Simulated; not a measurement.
Values are calculated unless marked as measured or tabulated.
All-electron atom: the praseodymium ion Pr3+ in [Xe] 4f2 (the NIST ground configuration). Code: a radial shooting solver on a logarithmic mesh with Libxc functionals. Model: Dirac Kohn-Sham, BLYP, spin-unpolarised, spherical densities, point nucleus; open shells fill j = l - 1/2 first.

Unscreened Slater integrals over Kohn-Sham orbitals (hartree). Large and small components are both included. Empty in this configuration: 4f7/2.

F0(4f5/2,4f5/2): 0.91982
F2(4f5/2,4f5/2): 0.43005
F4(4f5/2,4f5/2): 0.26832
F0(4f5/2,5p3/2): 0.62169
F2(4f5/2,5p3/2): 0.22860
G2(4f5/2,5p3/2): 0.12807
G4(4f5/2,5p3/2): 0.097858
F0(4f5/2,5p1/2): 0.64417
G2(4f5/2,5p1/2): 0.14293
F0(4f5/2,5s1/2): 0.69598
G3(4f5/2,5s1/2): 0.14802
F0(4f5/2,4f7/2): 0.91561
F2(4f5/2,4f7/2): 0.42794
F4(4f5/2,4f7/2): 0.26698
G2(4f5/2,4f7/2): 0.42729
G4(4f5/2,4f7/2): 0.26659
G6(4f5/2,4f7/2): 0.19136
F0(5p3/2,5p3/2): 0.52729
F2(5p3/2,5p3/2): 0.28539
F0(5p3/2,5p1/2): 0.53890
G2(5p3/2,5p1/2): 0.28960
F0(5p3/2,5s1/2): 0.56388
G1(5p3/2,5s1/2): 0.37476
F0(5p3/2,4f7/2): 0.62045
F2(5p3/2,4f7/2): 0.22959
G2(5p3/2,4f7/2): 0.12986
G4(5p3/2,4f7/2): 0.099017
F0(5p1/2,5p1/2): 0.55161
F0(5p1/2,5s1/2): 0.57907
G1(5p1/2,5s1/2): 0.39703
F0(5p1/2,4f7/2): 0.64279
G4(5p1/2,4f7/2): 0.10931
F0(5s1/2,5s1/2): 0.61220
F0(5s1/2,4f7/2): 0.69426
G3(5s1/2,4f7/2): 0.14942
F0(4f7/2,4f7/2): 0.91145
F2(4f7/2,4f7/2): 0.42589
F4(4f7/2,4f7/2): 0.26567
F6(4f7/2,4f7/2): 0.19068

Cost: the run behind this took 0.22 s of wall time on one thread (processor not recorded).
